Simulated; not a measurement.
A set of 12 reactions (substitution), with CCSD(T)/CBS values in kJ/mol:

```csv
reaction,ΔE
`CO[SiH2][SiH2]Cl` + NH₃ → CH₃NH₂ + `O[SiH2][SiH2]Cl`,-11.2
`CCC(C)F` + `O=CO` → `CCOC=O` + `CCF`,49.1
`O=CNCF` + `CBN` → `CBNCF` + `NC=O`,1.8
`C=C(F)N[SiH3]` + HI → `C=C(F)I` + `N[SiH3]`,28.4
`BC1CC1` + H–F → `FC1CC1` + BH₃,124.6
`C[SiH2][AlH][OH]` + `BN[SiH2][SiH3]` → `BN(C)[SiH2][SiH3]` + `[OH][AlH][SiH3]`,63.9
`O=COC[SiH2]Cl` + NH₃ → `NCOC=O` + `[SiH3]Cl`,33.2
`C=CCS[SiH3]` + `C[SiH2]N` → `C=CN[SiH2]C` + `CS[SiH3]`,14.5
`COC(=O)OC` + `[CH3][Y]([OH])[F]` → `C[O][Y]([CH3])[F]` + `COC(=O)O`,11.6
`CC(F)[O][GaH][NH2]` + H₂Te → `CC(F)[TeH]` + `[NH2][GaH][OH]`,11.0
`Cl[CH2][GeH3]` + H–F → `F[CH2][GeH3]` + HCl,43.0
`C[CH]([GeH3])C#N` + HBr → `C[CH]([GeH3])Br` + `C#N`,42.9
```

Gas-phase electronic energies from the program, PBE0-D4/def2-TZVP geometries. CCSD(T)/CBS is the MP2 limit (def2-TZVPP, def2-QZVPP) plus CCSD(T) − MP2 in def2-TZVPP, frozen cores. This one scheme is used for every species. Functionals use def2-TZVPP. B3LYP here is the variant with VWN-RPA as its local correlation; programs differ in this. Elements past krypton have def2 core potentials. For Br, Ga, Ge, I, Te, Y outer-core shells are correlated without core-valence functions, which leaves a few kJ/mol of doubt a bond. Scalar relativity is left out up to krypton. Each species was taken in one conformer, which may not be the lowest.

Give the mean, mean absolute and largest difference (level minus CCSD(T)/CBS, kJ/mol) for: r2SCAN-D4, PBE0-D4, B2PLYP, PBE, B3LYP, HF/def2-TZVPP, MP2/def2-TZVPP, SCS-MP2/def2-TZVPP, CCSD/def2-TZVPP, CCSD(T)/def2-TZVPP, HF/def2-QZVPP, SCS-MP2/def2-QZVPP, MP2/CBS(def2), CCSD/CBS(def2). (An estimate is asked.)

The program gave:
| level | mean | mean absolute | largest |
| --- | --- | --- | --- |
| r2SCAN-D4 | -0.9 | 6.8 | -13.6 |
| PBE0-D4 | -0.3 | 6.0 | 12.5 |
| B2PLYP | -2.5 | 6.3 | -12.2 |
| PBE | -3.8 | 7.0 | -15.5 |
| B3LYP | -4.5 | 9.7 | -20.7 |
| HF/def2-TZVPP | -2.9 | 15.0 | -36.8 |
| MP2/def2-TZVPP | 1.5 | 2.0 | 7.5 |
| SCS-MP2/def2-TZVPP | -1.1 | 2.7 | -6.3 |
| CCSD/def2-TZVPP | -0.4 | 5.2 | 13.0 |
| CCSD(T)/def2-TZVPP | -0.3 | 3.9 | 10.3 |
| HF/def2-QZVPP | -3.0 | 14.9 | -36.3 |
| SCS-MP2/def2-QZVPP | -0.9 | 1.2 | -3.8 |
| MP2/CBS(def2) | 1.8 | 4.5 | 13.4 |
| CCSD/CBS(def2) | -0.1 | 1.7 | -4.0 |

The largest T1 diagnostic in the set is 0.016, for `O=CO` (customary mark 0.02).

CCSD(T)/CBS is a level of theory with its own doubt, and the functionals carry their triple-zeta basis error, so these figures describe this set and don't rank the functionals.

Wall times of runs on species here (2 to 15 atoms): PBE0-D4/def2-TZVPP single point (46 runs), 0.15 to 7.5 s each on 2 to 4 threads, plus one NVIDIA H100 GPU for 2 of the runs; CCSD(T)/def2-QZVPP single point (11 runs), 0.75 s to 8 min each on 2 to 4 threads; PBE0-D4/def2-TZVP relaxation (46 runs), 0.65 to 81 s each on 2 to 4 threads, plus one NVIDIA H100 GPU for 3 of the runs; PBE0-D4/def2-TZVP vibrational analysis (41 runs), 1.2 s to 4.7 min each on 2 to 4 threads, plus one NVIDIA H100 GPU for one of the runs. They ran on various AMD EPYC, Arm Neoverse and Intel Xeon processors (where recorded). Some hosts and some GPUs were shared with other jobs. The program was a development build.
